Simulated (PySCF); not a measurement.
Here is a job for PySCF.
```python
from pyscf import gto, scf, dft, solvent

mol = gto.M(
    atom='''
Cl   -0.00000000   -0.00000000   -0.49281646
O     0.00000000    0.00000000    1.04723499
''',
    basis='6-31g',
    spin=1,
    verbose=4,
)

mf = dft.UKS(mol)
mf.xc = 'pbe'
mf = mf.PCM()
mf.with_solvent.method = 'IEF-PCM'
mf.with_solvent.eps = 2.3741
mf.kernel()
mf.analyze()
```

Estimate the HOMO energy that PBE/6-31G, IEF-PCM(toluene) (PySCF) returns for this input.

-5.64 eV

Estimate the nuclear repulsion energy that PBE/6-31G, IEF-PCM(toluene) returns for this input.

46.7310 Eh

Estimate the dipole moment that PBE/6-31G, IEF-PCM(toluene) returns for this input.

1.74 D

What total energy does PBE/6-31G, IEF-PCM(toluene) give?

-534.951041 Ha

Predict the number of basis functions from PBE/6-31G, IEF-PCM(toluene).

22

What <S^2> does PBE/6-31G, IEF-PCM(toluene) give?

0.751

These values belong to the state on which the SCF converged, which isn't shown to be the lowest.
